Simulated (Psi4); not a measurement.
F4MoO, singlet, geometry from GFN2-xTB (such geometries of metal compounds can be far from the true shape) (core potentials on Mo).

Psi4 was given this input:
```
memory 2 GB

molecule {
0 1
Mo    0.06147091   -0.03387881    0.05793728
O     1.14984763   -0.63372208    1.08374922
F    -1.12609422    0.62063073   -1.06136126
F     0.00314904    1.59071839    0.78506936
F     1.03705102   -0.28749738   -1.41017703
F    -1.22305687   -1.20244210    0.45276230
}

set {
  basis def2-svp
}

energy('blyp')
print_variables()
```

Problem. What does this run give for the nuclear repulsion energy, total energy?

Solution. 
The nuclear repulsion energy comes out as 339.8037 Eh and the total energy is -542.5514 Eh.

Problem. Roughly what does it cost on one core?

Solution. around 10 core-seconds (rough).
